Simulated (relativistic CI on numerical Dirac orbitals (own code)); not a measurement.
# Electric-dipole lines of Pa XXXIII

Computed by Dirac-Coulomb-Breit CI, KLI orbitals optimised for each configuration, a model potential for QED, unscaled Slater integrals (own radial code, finite nucleus).

CI space (outside the closed core [Ar] 3d10): 4s2 4p6 4d10 4f13, 4s2 4p6 4d10 4f12 5s, 4s2 4p6 4d9 4f14, 4s2 4p6 4d10 4f11 5s2, 4s2 4p6 4d10 4f12 5p, 4s2 4p6 4d10 4f11 5s 5p, 4s2 4p6 4d10 4f11 5p2, 4s2 4p6 4d10 4f12 5d, 4s2 4p5 4d10 4f14, 4s2 4p6 4d10 4f11 5s 5d, 4s2 4p6 4d9 4f12 5s2, 4s 4p6 4d10 4f14, 4s2 4p6 4d10 4f12 6s, 4s2 4p6 4d9 4f13 5p, 4s2 4p6 4d8 4f14 5s, 4s2 4p6 4d10 4f12 5g. Levels of other configurations are missing.

| λ vac (nm) | Lower | Upper | A (s⁻¹) | log gf | S velocity/length |
| --- | --- | --- | --- | --- | --- |
| 3.2599 | 4s2 4p6 4d10 4f13 2F°_5/2 [2] | 4s2 4p6 4d9 4f14 2D_3/2 [141] | 3.44e+12 | 0.34 | 0.79 |
| 3.5471 | 4s2 4p6 4d10 4f13 2F°_7/2 [1] | 4s2 4p6 4d9 4f14 2D_5/2 [118] | 2.54e+12 | 0.46 | 0.77 |
| 7.0204 | 4s2 4p6 4d10 4f12 5p 2I°_13/2 [28] | 4s2 4p6 4d10 4f12 5d 2K_15/2 [170] | 7.13e+11 | 0.93 | 1.03 |
| 8.7264 | 4s2 4p6 4d10 4f12 5s 4H_13/2 [3] | 4s2 4p6 4d10 4f12 5p 4H°_13/2 [54] | 2.41e+11 | 0.59 | 0.98 |
| 8.7546 | 4s2 4p6 4d10 4f12 5s 4F_9/2 [5] | 4s2 4p6 4d10 4f12 5p 4G°_11/2 [58] | 2.09e+11 | 0.46 | 1.04 |
| 8.7674 | 4s2 4p6 4d10 4f12 5s 2D_5/2 [7] | 4s2 4p6 4d10 4f12 5p 2F°_7/2 [61] | 3.01e+11 | 0.44 | 1.03 |
| 8.8218 | 4s2 4p6 4d10 4f12 5s 2H_11/2 [4] | 4s2 4p6 4d10 4f12 5p 4H°_13/2 [54] | 1.35e+11 | 0.34 | 1.07 |
| 8.8389 | 4s2 4p6 4d10 4f12 5s 4F_9/2 [5] | 4s2 4p6 4d10 4f12 5p 2G°_9/2 [55] | 2.04e+11 | 0.38 | 1.01 |
| 8.8426 | 4s2 4p6 4d10 4f12 5s 2G_7/2 [6] | 4s2 4p6 4d10 4f12 5p 2F°_5/2 [57] | 3.56e+11 | 0.40 | 0.97 |
| 8.8737 | 4s2 4p6 4d10 4f12 5s 2G_7/2 [6] | 4s2 4p6 4d10 4f12 5p 2F°_7/2 [56] | 2.44e+11 | 0.36 | 1.00 |
| 8.8738 | 4s2 4p6 4d10 4f12 5s 2G_9/2 [12] | 4s2 4p6 4d10 4f12 5p 2I°_11/2 [67] | 2.75e+11 | 0.59 | 1.07 |
| 8.9127 | 4s2 4p6 4d10 4f12 5s 4H_13/2 [3] | 4s2 4p6 4d10 4f12 5p 4I°_15/2 [51] | 3.60e+11 | 0.84 | 1.10 |
| 8.9181 | 4s2 4p6 4d10 4f12 5s 2H_11/2 [4] | 4s2 4p6 4d10 4f12 5p 2G°_9/2 [53] | 3.41e+11 | 0.61 | 0.97 |
| 8.9202 | 4s2 4p6 4d10 4f12 5s 2H_11/2 [4] | 4s2 4p6 4d10 4f12 5p 4G°_11/2 [52] | 1.54e+11 | 0.34 | 0.99 |
| 8.9242 | 4s2 4p6 4d10 4f12 5s 4H_11/2 [10] | 4s2 4p6 4d10 4f12 5p 4I°_13/2 [64] | 3.54e+11 | 0.77 | 1.09 |
| 8.9320 | 4s2 4p6 4d10 4f12 5s 4H_9/2 [9] | 4s2 4p6 4d10 4f12 5p 4G°_7/2 [62] | 2.70e+11 | 0.41 | 0.97 |
| 8.9420 | 4s2 4p6 4d10 4f12 5s 4F_9/2 [5] | 4s2 4p6 4d10 4f12 5p 4G°_11/2 [52] | 1.58e+11 | 0.36 | 1.08 |
| 8.9788 | 4s2 4p6 4d10 4f12 5s 2I_13/2 [18] | 4s2 4p6 4d10 4f12 5p 2K°_15/2 [78] | 3.53e+11 | 0.83 | 1.11 |
| 8.9952 | 4s2 4p6 4d10 4f12 5s 2I_11/2 [19] | 4s2 4p6 4d10 4f12 5p 2H°_9/2 [77] | 3.47e+11 | 0.62 | 0.97 |
| 18.258 | 4s2 4p6 4d10 4f12 5s 4H_13/2 [3] | 4s2 4p6 4d10 4f12 5p 4G°_11/2 [27] | 3.17e+10 | 0.28 | 0.91 |

Terms are leading LS components. Brackets give the number of a level in order of energy, since labels repeat. The list gives strong lines, with weight on those to low levels, among the lowest 200 of 2491 levels, so that lines to higher ones, which can be the strongest, are missing. Levels whose partners in the same complex of configurations lie outside the list can be far off, and so can their lines. Rates are taken at the computed energies, electric ones in the length gauge. A velocity-to-length ratio far from 1 marks an uncertain rate.

At this charge energies of transitions that change n are usually good to better than 1 %, and those within a shell (Δn = 0) to a few per cent.

(1) From the table, what is the radiative lifetime of 4s2 4p6 4d10 4f12 5p 4H°_13/2?

Answers

(1) The listed rates from this level add up to about 3.77e+11 s⁻¹, 99 % of its decay; with all channels τ = 2.64e-12 s.

LS names give the leading component of a level, which can be under half, so a name can repeat, a term be missing and a line seem to break the LS rules.

Cost: the calculation behind this needed 3.1 s (wall time) on one thread (processor not recorded).
